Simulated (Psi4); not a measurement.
## Nuclear repulsion and electron count by hand

System: NO2, doublet, geometry from GFN2-xTB. Level: B3LYP/cc-pVDZ in Psi4. Sums are taken with unrounded values, so a last digit can differ.

Coordinates (Å):

```
atom         x         y         z
----  --------  --------  --------
N1     0.02635  -0.00099   0.29395
O2     0.01046   1.10204  -0.12686
O3    -0.03352  -1.10117  -0.13035
```

Work out the nuclear repulsion energy and the numbers of alpha and beta electrons.

In atomic units each pair adds Z_i Z_j / r_ij, with r in bohr (1 bohr = 0.529177 Å).
| pair | r (Å) | r (bohr) | Z_i Z_j | term (Eh) |
|---|---|---|---|---|
| N1-O2 | 1.1807 | 2.2312 | 56 | 25.0991 |
| N1-O3 | 1.1807 | 2.2312 | 56 | 25.0991 |
| O2-O3 | 2.2036 | 4.1643 | 64 | 15.3688 |
The sum is 65.5670 Eh; Psi4 gives 65.5670 Eh. The atomic numbers add up to 23, so at charge +0 there are 23 electrons; multiplicity 2 means 1 unpaired, so 12 alpha and 11 beta.
